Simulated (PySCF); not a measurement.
Level of theory: PBE0/[At def2-TZVPD with ECP60, S def2-TZVPD], scalar-relativistic core potentials, density fitting, no spin–orbit coupling, PySCF. Open shells, if any, are unrestricted.

Task: What shape and geometry does isolated singlet [AtS2]- take (every ligand bound to At)?

Result: Counting electrons, astatine keeps 4 of its valence electrons outside its bonds, so the VSEPR class is AX2E2 and the expected shape is bent (C2v), as computed. The lowest minimum found is a singlet of C2v symmetry with At–S 2.432 Å (×2); S–At–S 114.2°. Its harmonic wavenumbers are 113 (a1), 341 (b2), 353 (a1) cm⁻¹ and its dipole moment is 5.65 D about the centre of mass.

Only a few start shapes were tried, so a lower isomer may exist. The lowest empty level of this anion is unbound, so it and the gap depend on the basis. With an element this heavy the missing spin–orbit coupling can shift these numbers.

Cost: the PySCF run behind this (3 atoms in its input) took 31 s on 4 threads (processor not recorded).
